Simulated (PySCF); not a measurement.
Magnetic shielding above rings: a mixed set.

Probes without a nucleus sit at each ring's centroid and 1 Å off its mean plane on both sides; NICS is minus the shielding there, NICSzz its component along the normal. Level: GIAO PBE0/pcSseg-1 (PySCF, non-relativistic, gas phase) on the GFN2-xTB geometries, one conformer each. Atom numbers follow the mapped SMILES.

Task: Order these rings by mean NICS(1)zz, lowest (most negative) first (ppm).
A. ring N4–N5–C6–C7–N9 in `[CH3:1][CH2:2][CH2:3][n:4]1[n:5][cH:6][c:7]([CH3:8])[n:9]1`
B. ring C3–C4–N5–C6–C8 in `[N:1]#[C:2][c:3]1[cH:4][nH:5][c:6]([F:7])[cH:8]1`
C. ring C3–O4–C5–C6–O7 in `[O:1]=[CH:2][CH:3]1[O:4][CH2:5][CH2:6][O:7]1`
D. ring C4–C5–C6–C7–C8–C9 in `[F:1][CH:2]([F:3])[c:4]1[cH:5][cH:6][cH:7][cH:8][cH:9]1`
E. ring C3–C4–C5–C6–N9–C10 in `[CH3:1][O:2][c:3]1[cH:4][cH:5][c:6]([O:7][CH3:8])[n:9][cH:10]1`
F. ring C2–C3–C4–C5–P6–C8 in `[CH3:1][C@@H:2]1[CH2:3][CH2:4][CH2:5][P@H:6](=[S:7])[CH2:8]1`
G. ring C3–C4–N6–N7–N8 in `[CH3:1][CH2:2][c:3]1[c:4]([CH3:5])[n:6][n:7][n:8]1[CH3:9]`

Result: A (-32.5), G (-31.0), D (-29.3), B (-26.2), E (-24.7), C (-9.5), F (3.2).

```csv
SMILES,ring,NICS(0),NICS(1),NICS(1)zz,HOMA,rms pucker (Å),ring atoms with four or more neighbours
CCCn1ncc(C)n1,5-membered ring with 3 N; formal bonds all aromatic,-12.7,-13.0,-32.5,0.99,0.00,0
CCc1c(C)nnn1C,5-membered ring with 3 N; formal bonds all aromatic,-12.2,-12.8,-31.0,0.95,0.00,0
FC(F)c1ccccc1,6-membered carbocycle; formal bonds all aromatic,-8.8,-11.6,-29.3,1.00,0.00,0
N#Cc1c[nH]c(F)c1,5-membered ring with N; formal bonds all aromatic,-16.1,-10.4,-26.2,0.86,0.00,0
COc1ccc(OC)nc1,6-membered ring with N; formal bonds all aromatic,-8.6,-10.4,-24.7,0.97,0.00,0
O=CC1OCCO1,5-membered ring with 2 O; formal bonds all single,-11.2,-4.2,-9.5,–,0.14,3
C[C@@H]1CCC[P@H](=S)C1,6-membered ring with P; formal bonds all single,-3.1,-2.7,3.2,–,0.25,6
```

NICS(0) gives another order. The isotropic NICS(1) ties some rings at the printed digit and otherwise keeps the order. Over the 5 rings with a HOMA value its correlation coefficient with NICS(1)zz is -0.46. HOMA uses Krygowski's 1993 parameters; it is left out where a ring has a four-coordinate atom, a triple bond, no multiple bond or a kind of bond without parameters. NICS(1) and NICS(1)zz are means over the two faces.

Cost: 7 timed runs behind this (PBE0/pcSseg-1 NMR shielding; inputs of 11 to 21 atoms) needed 11 s to 1.9 min of wall time each (median 35 s), on one thread of various Arm Neoverse and Intel Xeon processors (where recorded). Some hosts were shared with other jobs.
